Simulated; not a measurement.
Reactions of CH₉BOSi₂, SMILES `BOC([SiH3])[SiH3]`.

Isolated molecules relaxed with PBE0-D4/def2-TZVP; ΔE leaves out vibrations. CCSD(T)/CBS adds triple-zeta CCSD(T) − MP2 to the extrapolated MP2 energy (def2 sets, frozen cores). This one scheme is used for every species. DFT in def2-TZVPP. B3LYP here is the variant with VWN-RPA as its local correlation; programs differ in this. Elements past krypton have def2 core potentials. For In, Te outer-core shells are correlated without core-valence functions, which leaves a few kJ/mol of doubt a bond. One conformer a species, not always the lowest.

```tsv
reaction	MP2/CBS(def2) (eV)	CCSD/CBS(def2) (eV)	B3LYP-D4 (eV)	B2PLYP (eV)
`BOC([SiH3])[SiH3]` + H₂Te → `[SiH3]C([SiH3])[TeH]` + `BO`	-1.22	-1.01	-0.83	-0.87
`BOC([SiH3])[SiH3]` → `C[SiH2]OB[SiH3]`	-1.94	-1.95	-1.86	-1.92
`BOC([SiH3])[SiH3]` → `CB(O)[SiH2][SiH3]`	-1.15	-1.18	-1.14	-1.15
`BOC([SiH3])[SiH3]` + `[OH][In]([OH])[Cl]` → `[OH][In]([Cl])[O][SiH3]` + `BOC[SiH3]`	-1.14	-1.17	-1.09	-1.16
`BOC([SiH3])[SiH3]` + `O[SiH2][SiH2]O` → `O[SiH2][SiH2]O[SiH3]` + `BOC[SiH3]`	-1.16	-1.20	-1.19	-1.21
`BOC([SiH3])[SiH3]` → `CB[SiH](O)[SiH3]`	-0.44	-0.48	-0.41	-0.41
`BOC([SiH3])[SiH3]` + H₂ → `BOC[SiH3]` + SiH₄	-0.24	-0.36	-0.32	-0.41
```

Question: Give the CCSD(T)/CBS values in the same order. (An estimate is asked.)

Answer: Computed: -1.04, -1.92, -1.19, -1.13, -1.15, -0.46, -0.30 eV.

Largest T1 diagnostic: 0.016, for `[OH][In]([OH])[Cl]`.

Wall times of runs on species here (2 to 14 atoms): PBE0-D4/def2-TZVPP single point (14 runs), 0.05 to 6.5 s each on 2 to 4 threads; CCSD(T)/def2-TZVPP single point (14 runs), 0.1 s to 17 min each on 2 to 4 threads, plus one NVIDIA H100 GPU for one of the runs. They ran on various AMD EPYC, Arm Neoverse and Intel Xeon processors (where recorded). Some hosts and some GPUs were shared, so the times are rough. The program was a development build.
